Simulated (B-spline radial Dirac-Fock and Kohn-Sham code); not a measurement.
# Ionisation of each subshell: Ra⁸¹⁺

System: Ra⁸¹⁺, configuration [He] 2s2 2p3; nuclear rms radius 5.7211 fm (A = 226).

Calculated with an atomic code on a B-spline grid, using Dirac-Fock (average of configuration) total-energy differences with a finite nucleus, the Breit interaction including its frequency dependence, and self-energy and vacuum-polarisation corrections. No correlation. Energies are counted from the vacuum level.

All terms are in eV, carry their sign (relaxation lowers the binding energy) and add up to the binding energy; ⟨r⟩ is the mean radius of the orbital in the initial state.

```csv
subshell,−ε (Koopmans),relaxation,Gaunt,retardation,self-energy,vacuum polarisation,binding energy,⟨r⟩ (bohr)
1s,114343.8,-16.87,-373.70,20.51,-288.57,67.52,113752.7,0.015
2s,27933.4,-1.72,-44.82,3.26,-48.84,10.86,27852.2,0.059
2p,25319.0,-2.02,-54.56,11.54,-5.19,0.31,25269.0,0.057
```

For the deepest level, K (1s), the Breit terms make up -0.310 % of the binding energy, QED -0.194 % and orbital relaxation -0.015 %.

Going to the tabulated ground configuration of the next ion removes an electron from L2,3 (2p), computed at 25269.0 eV. NIST lists 24160 ± 160 eV as the ionisation energy of this species (theoretical), -1109.03 eV from the computed value. Where a p, d or f shell is open in either ion the computed value averages over both j values and all terms, while the table refers to the lowest levels; that difference holds spin-orbit splitting (largest in heavy or highly charged ions), term energies where several electrons share open shells, and correlation, and it can reach 10 % or more.
